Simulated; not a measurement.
Species: the thorium ion Th83+. Configuration: [He] 2s2 2p3. All-electron calculation, scalar-relativistic Kohn-Sham, PBEsol, spin-polarised, spherical densities, finite nucleus; open shells are filled with parallel spins first (spin-orbit coupling, left out, can overturn this in heavy ions); Fermi nuclear charge, rms radius 5.7848 fm. Program: a radial shooting solver on a logarithmic mesh with Libxc functionals.

Normalised radial functions P(r) = r R(r), r in bohr:

r          1s up   2p up  2p down
0.001287  3.3901  0.0568   0.0567
0.001417  3.6036  0.0663   0.0662
0.001547  3.8072  0.0763   0.0762
0.001703  4.0373  0.0890   0.0889
0.001875  4.2752  0.1038   0.1036
0.002048  4.4994  0.1194   0.1192
0.002254  4.7496  0.1391   0.1389
0.002481  5.0042  0.1620   0.1618
0.002709  5.2402  0.1862   0.1860
0.002982  5.4985  0.2167   0.2163
0.003283  5.7552  0.2519   0.2515
0.003585  5.9867  0.2890   0.2886
0.003946  6.2323  0.3354   0.3349
0.004343  6.4667  0.3889   0.3883
0.004743  6.6684  0.4449   0.4443
0.005221  6.8697  0.5146   0.5138
0.005747  7.0467  0.5942   0.5932
0.006275  7.1831  0.6768   0.6758
0.006908  7.2986  0.7786   0.7774
0.007604  7.3739  0.8936   0.8922
0.008303  7.4030  1.0116   1.0100
0.00914   7.3862  1.1550   1.1531
0.01006   7.3143  1.3143   1.3121
0.01099   7.1967  1.4749   1.4724
0.01209   7.0096  1.6661   1.6632
0.01331   6.7600  1.8736   1.8702
0.01454   6.4767  2.0772   2.0734
0.016     6.1108  2.3124   2.3080
0.01761   5.6905  2.5584   2.5534
0.01923   5.2637  2.7902   2.7846
0.02117   4.7620  3.0452   3.0388
0.0233    4.2341  3.2961   3.2890
0.02545   3.7389  3.5159   3.5083
0.02801   3.1999  3.7364   3.7282
0.03083   2.6766  3.9270   3.9186
0.03367   2.2228  4.0666   4.0583
0.03706   1.7678  4.1707   4.1629
0.0408    1.3640  4.2149   4.2081
0.04455   1.0445  4.1959   4.1903
0.04904   0.7539  4.1047   4.1009
0.05398   0.5228  3.9379   3.9361
0.05895   0.3597  3.7202   3.7204
0.06489   0.2284  3.4184   3.4209
0.07142   0.1375  3.0610   3.0656
0.07799   0.0821  2.6981   2.7044
0.08585   0.0440  2.2820   2.2897
0.0945    0.0220  1.8651   1.8738
0.1032    0.0109  1.4999   1.5089
0.1136    0.0047  1.1368   1.1454
0.125     0.0018  0.8235   0.8311
0.1365    0.0007  0.5866   0.5930
0.1503    0.0002  0.3845   0.3894
0.1654    0.0001  0.2374   0.2409
0.1807    0.0000  0.1440   0.1464
0.1989    0.0000  0.0778   0.0794

1s up: eigenvalue -119890 eV, 0 radial nodes, <r> = 0.0141 bohr, 90 % of the charge inside 0.0260 bohr. 2p up: eigenvalue -26186 eV, 0 radial nodes, <r> = 0.0530 bohr, 90 % of the charge inside 0.0862 bohr. 2p down (empty): eigenvalue -26047 eV, 0 radial nodes, <r> = 0.0531 bohr, 90 % of the charge inside 0.0864 bohr.

Run time: the calculation behind this needed 0.06 s (wall time) on one thread (processor not recorded).
